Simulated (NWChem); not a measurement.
System: Si2H2, singlet; SMILES of its parts [SiH].[SiH]

Here is an NWChem input.

```
start job
memory heap 200 mb stack 900 mb global 1100 mb
geometry units angstroms noautoz
  Si     0.106867     1.049803     0.375267
  Si    -0.106867    -1.049803     0.375267
  H      1.424126     1.794458     0.374729
  H     -1.424126    -1.794458     0.374729
end
basis spherical
  * library sto-3g
end
dft
  xc xcamb88 1.00 lyp 0.81 vwn_5 0.19 hfexch 1.00
  cam 0.33 cam_alpha 0.19 cam_beta 0.46
  iterations 150
  vectors input atomic output neutral.movecs
end
task dft energy
charge 1
dft
  odft
  mult 2
  vectors input atomic output cation.movecs
end
task dft energy
```

NWChem printed, in part:

```
             Northwest Computational Chemistry Package (NWChem) 7.3.0
             --------------------------------------------------------

 C2H symmetry detected

                             Geometry "geometry" -> ""
                             -------------------------

 Output coordinates in angstroms (scale by  1.889725989 to convert to a.u.)

  No.       Tag          Charge          X              Y              Z
 ---- ---------------- ---------- -------------- -------------- --------------
    1 Si                  14.0000    -0.07536985     1.05253327     0.00000000
    2 Si                  14.0000     0.07536985    -1.05253327     0.00000000
    3 H                    1.0000     1.09410608     2.01274595     0.00000000
    4 H                    1.0000    -1.09410608    -2.01274595     0.00000000

 Effective nuclear repulsion energy (a.u.)      63.6397689825

      Symmetry information
      --------------------

 Group name             C2h
 Group number             21
 Group order               4
 No. of unique centers     2

                                 NWChem DFT Module
                                 -----------------

 Summary of "ao basis" -> "ao basis" (spherical)
 ------------------------------------------------------------------------------
       Tag                 Description            Shells   Functions and Types
 ---------------- ------------------------------  ------  ---------------------
 Si                          sto-3g                  5        9   3s2p
 H                           sto-3g                  1        1   1s

      Symmetry analysis of basis
      --------------------------

        ag          8
        au          2
        bg          2
        bu          8

            General Information
            -------------------
          SCF calculation type: DFT
          Wavefunction type:  closed shell.
          No. of atoms     :     4
          No. of electrons :    30
           Alpha electrons :    15
            Beta electrons :    15
          Charge           :     0
          Spin multiplicity:     1
          Use of symmetry is: on ; symmetry adaption is: on
          Maximum number of iterations: 150
          AO basis - number of functions:    20
                     number of shells:    12
          Convergence on energy requested:  1.00D-06
          Convergence on density requested:  1.00D-05
          Convergence on gradient requested:  5.00D-04

              XC Information
              --------------
                     Hartree-Fock (Exact) Exchange  1.000
                   CAM-Becke88 Exchange Functional  1.000
                      VWN V Correlation Functional  0.190 local
              Lee-Yang-Parr Correlation Functional  0.810

           Range-Separation Parameters
           ---------------------------
           Alpha           :  0.19
           Beta            :  0.46
           Gamma           :  0.33
           Short-Range HF  :     F

             Grid Information
             ----------------
          Grid used for XC integration:  medium
          Radial quadrature: Mura-Knowles
          Angular quadrature: Lebedev.
          Tag              B.-S. Rad. Rad. Pts. Rad. Cut. Ang. Pts.
          ---              ---------- --------- --------- ---------
          Si                  1.10       88           9.0       590
          H                   0.35       45          11.0       434
          Grid pruning is: on
          Number of quadrature shells:   133
          Spatial weights used:  Erf1

      Superposition of Atomic Density Guess
      -------------------------------------

 Sum of atomic energies:        -571.83508117

      Non-variational initial energy
      ------------------------------

 Total energy =    -571.510646
 1-e energy   =    -928.749456
 2-e energy   =     293.599041
 HOMO         =       0.072385
 LUMO         =       0.129731

      Symmetry analysis of molecular orbitals - initial
      -------------------------------------------------

  Numbering of irreducible representations:

     1 ag          2 au          3 bg          4 bu

  Orbital symmetries:

     1 bu          2 ag          3 ag          4 bu          5 ag
     6 bu          7 ag          8 bu          9 bg         10 au
    11 ag         12 bu         13 ag         14 bu         15 au
    16 ag         17 bg         18 bu         19 ag         20 bu

   convergence    iter        energy       DeltaE   RMS-Dens  Diis-err
 ---------------- ----- ----------------- --------- --------- ---------
 d= 0,ls=0.0,diis     1   -573.2146804390 -6.37D+02  1.60D-02  8.55D-02
 d= 0,ls=0.0,diis     2   -573.2236765022 -9.00D-03  3.83D-03  1.20D-03
 d= 0,ls=0.0,diis     3   -573.2240376369 -3.61D-04  1.12D-03  9.67D-05
 d= 0,ls=0.0,diis     4   -573.2240711445 -3.35D-05  5.00D-04  5.70D-06
 d= 0,ls=0.0,diis     5   -573.2240741993 -3.05D-06  5.53D-05  5.16D-08
 d= 0,ls=0.0,diis     6   -573.2240742331 -3.38D-08  3.08D-06  4.21D-10

         Total DFT energy =     -573.224074233084
      One electron energy =     -926.678330895912
           Coulomb energy =      332.409554041929
    Exchange-Corr. energy =      -42.595066361575
 Nuclear repulsion energy =       63.639768982475

 Numeric. integr. density =       30.000009980975

                  Occupations of the irreducible representations
                  ----------------------------------------------

                     irrep           alpha         beta
                     --------     --------     --------
                     ag                6.0          6.0
                     au                2.0          2.0
                     bg                1.0          1.0
                     bu                6.0          6.0

                       DFT Final Molecular Orbital Analysis
                       ------------------------------------

 Vector   13  Occ=2.000000D+00  E=-2.963230D-01  Symmetry=ag
              MO Center= -1.2D-16, -7.7D-16,  4.9D-16, r^2= 3.7D+00
   Bfn.  Coefficient  Atom+Function         Bfn.  Coefficient  Atom+Function
  ----- ------------  ---------------      ----- ------------  ---------------
    19      0.439732  3 H  s                 20      0.439732  4 H  s
     8      0.352775  1 Si py                17     -0.352775  2 Si py
     7      0.167614  1 Si px                16     -0.167614  2 Si px
     4     -0.156918  1 Si py                13      0.156918  2 Si py
     6     -0.155269  1 Si s                 15     -0.155269  2 Si s

 Vector   14  Occ=2.000000D+00  E=-1.670935D-01  Symmetry=bu
              MO Center= -7.3D-17, -1.3D-16, -4.3D-18, r^2= 3.0D+00
   Bfn.  Coefficient  Atom+Function         Bfn.  Coefficient  Atom+Function
  ----- ------------  ---------------      ----- ------------  ---------------
     6      0.535393  1 Si s                 15     -0.535393  2 Si s
     7     -0.467115  1 Si px                16     -0.467115  2 Si px
    19     -0.251859  3 H  s                 20      0.251859  4 H  s
     3      0.178015  1 Si px                12      0.178015  2 Si px
     2     -0.144147  1 Si s                 11      0.144147  2 Si s

 Vector   15  Occ=2.000000D+00  E=-1.040888D-01  Symmetry=au
              MO Center=  7.9D-16, -1.1D-14, -4.8D-16, r^2= 2.4D+00
   Bfn.  Coefficient  Atom+Function         Bfn.  Coefficient  Atom+Function
  ----- ------------  ---------------      ----- ------------  ---------------
     9      0.683378  1 Si pz                18      0.683378  2 Si pz
     5     -0.244563  1 Si pz                14     -0.244563  2 Si pz

 Vector   16  Occ=0.000000D+00  E= 8.403964D-02  Symmetry=ag
              MO Center= -1.1D-17,  1.7D-17, -3.5D-17, r^2= 3.2D+00
   Bfn.  Coefficient  Atom+Function         Bfn.  Coefficient  Atom+Function
  ----- ------------  ---------------      ----- ------------  ---------------
     7      0.467851  1 Si px                16     -0.467851  2 Si px
     8     -0.465316  1 Si py                17      0.465316  2 Si py
     6     -0.313879  1 Si s                 15     -0.313879  2 Si s
    19      0.224225  3 H  s                 20      0.224225  4 H  s
     4      0.169075  1 Si py                13     -0.169075  2 Si py

 Vector   17  Occ=0.000000D+00  E= 1.749496D-01  Symmetry=bg
              MO Center= -7.9D-16,  1.1D-14, -3.0D-23, r^2= 2.6D+00
   Bfn.  Coefficient  Atom+Function         Bfn.  Coefficient  Atom+Function
  ----- ------------  ---------------      ----- ------------  ---------------
     9      0.791890  1 Si pz                18     -0.791890  2 Si pz
     5     -0.265677  1 Si pz                14      0.265677  2 Si pz

 Vector   18  Occ=0.000000D+00  E= 2.847981D-01  Symmetry=bu
              MO Center= -4.7D-17, -7.2D-17,  1.0D-18, r^2= 3.4D+00
   Bfn.  Coefficient  Atom+Function         Bfn.  Coefficient  Atom+Function
  ----- ------------  ---------------      ----- ------------  ---------------
     6      0.670909  1 Si s                 15     -0.670909  2 Si s
    19     -0.629403  3 H  s                 20      0.629403  4 H  s
     7      0.542323  1 Si px                16      0.542323  2 Si px
     8     -0.223095  1 Si py                17     -0.223095  2 Si py
     3     -0.167249  1 Si px                12     -0.167249  2 Si px

     Multipole analysis of the density
     ---------------------------------

     L   x y z        total         alpha         beta         nuclear
     -   - - -        -----         -----         ----         -------
     0   0 0 0     -0.000000    -15.000000    -15.000000     30.000000

     1   1 0 0     -0.000000     -0.000000     -0.000000      0.000000
     1   0 1 0     -0.000000     -0.000000     -0.000000      0.000000
     1   0 0 1      0.000000      0.000000      0.000000      0.000000

[...]
```

Level: CAM-B3LYP/STO-3G, vertical spin-unrestricted ions. Low-valent species are run as closed-shell singlets; no triplet was tried in these runs. All runs use the structure optimised with PBE-D3(BJ)/def2-SVP.
